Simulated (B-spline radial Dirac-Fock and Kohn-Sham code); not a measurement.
These are calculated numbers from a radial atomic solver; the model is ΔSCF Dirac-Fock with Breit, self-energy and vacuum polarisation, finite nucleus, configuration average. Free neutral atoms.

Q: Order these X-ray lines by photon energy, lowest first.
A. Pd Lℓ
B. Br Lβ1
C. Se Lγ5
D. Rb Lβ1
E. U Mζ2
F. K Kα2

A: C (1462.0 eV), B (1528.0 eV), D (1754.1 eV), E (2447.5 eV), A (2501.4 eV), F (3310.9 eV).
